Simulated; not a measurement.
Polarisability of the hassium ion Hs2+, [Rn] 5f14 6d5 7s1, at imaginary frequency. Method: scalar-relativistic Kohn-Sham, PBE, spin-polarised, spherical densities, finite nucleus; open shells are filled with parallel spins first (spin-orbit coupling, left out, can overturn this in heavy ions); Fermi nuclear charge, rms radius 5.97 fm (estimated from 0.836 A^(1/3) + 0.57 fm); computed with a radial shooting solver on a logarithmic mesh with Libxc functionals. Response by self-consistent Sternheimer equations with the Hartree and adiabatic LDA kernel, the relativistic mass of each level held fixed and spin-orbit coupling left out.

| w (hartree) | alpha1(iw) (bohr^3) |
|---|---|
| 0.00266 | 17.74 |
| 0.0143 | 17.73 |
| 0.0360 | 17.65 |
| 0.0697 | 17.41 |
| 0.118 | 16.84 |
| 0.186 | 15.73 |
| 0.280 | 13.94 |
| 0.413 | 11.56 |
| 0.605 | 8.939 |
| 0.892 | 6.442 |
| 1.35 | 4.289 |
| 2.12 | 2.580 |
| 3.59 | 1.343 |
| 6.94 | 0.5434 |
| 17.5 | 0.1265 |

Static values: alpha1 = 17.74 bohr^3 (2.629 angstrom^3; uncoupled 30.40). C6 = 155.6, triple-dipole C9 = 1862 atomic units. One-pole (London) frequency 4 C6 / (3 alpha1^2) = 0.659 hartree, against 0.896 for minus the highest occupied eigenvalue.

Cost: the calculation behind this took 3.3 s of wall time on one thread (processor not recorded).
